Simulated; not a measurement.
Values are calculated unless marked as measured or tabulated.
All-electron atom: Bi II in [Hg] 6p2 (the NIST ground configuration). Level of theory: scalar-relativistic Kohn-Sham, PBEsol, spin-polarised, spherical densities, point nucleus; open shells are filled with parallel spins first (spin-orbit coupling, left out, can overturn this in heavy ions) (a radial shooting solver on a logarithmic mesh with Libxc functionals).

Radial electron density D(r) = 4 pi r^2 rho(r):

r (bohr),D(r) (e/bohr),spin D(r)
0.00239,41.74,-0.000160
0.002782,49.75,-0.000173
0.003239,58.66,-0.000175
0.00377,68.30,-0.000158
0.004389,78.39,-0.000108
0.00511,88.48,-0.00000247
0.005949,97.99,0.000188
0.006981,106.6,0.000528
0.008127,112.6,0.00105
0.009461,116.0,0.00183
0.01101,116.2,0.00297
0.01282,113.7,0.00455
0.01493,109.3,0.00665
0.01738,105.0,0.00928
0.02023,103.0,0.0123
0.02355,105.6,0.0154
0.02742,114.2,0.0180
0.03192,127.8,0.0191
0.03746,143.8,0.0176
0.04361,155.2,0.0132
0.05076,157.7,0.00607
0.0591,150.0,-0.00143
0.0688,136.3,-0.00555
0.08009,125.4,-0.00241
0.09324,125.0,0.00894
0.1085,135.4,0.0236
0.1264,146.8,0.0316
0.1471,145.9,0.0250
0.1726,126.3,0.00698
0.201,100.6,-0.00206
0.234,85.36,0.0131
0.2724,87.85,0.0441
0.3171,97.95,0.0589
0.3691,98.82,0.0360
0.4297,83.72,0.000683
0.5003,60.48,0.00751
0.5824,41.28,0.0760
0.678,31.33,0.151
0.7893,27.48,0.149
0.9263,24.20,0.0459
1.078,19.46,-0.0497
1.255,14.04,-0.0127
1.461,9.436,0.207
1.701,6.222,0.537
1.981,4.163,0.836
2.306,2.802,0.975
2.684,1.822,0.909
3.125,1.092,0.691
3.638,0.5765,0.428
4.269,0.2481,0.207
4.97,0.09281,0.0834
5.786,0.02828,0.0267
6.736,0.006688,0.00650
7.841,0.001162,0.00115
9.129,0.0001410,0.000140

D(r) has 4 maxima, at r = 0.0103, 0.0488, 0.136, 0.346 bohr, and minima at 0.0202, 0.0868, 0.245 bohr, inside which lie 1.87, 10.96, 30.03 electrons.

Timing: the run behind this took 0.44 s of wall time on one thread (processor not recorded).
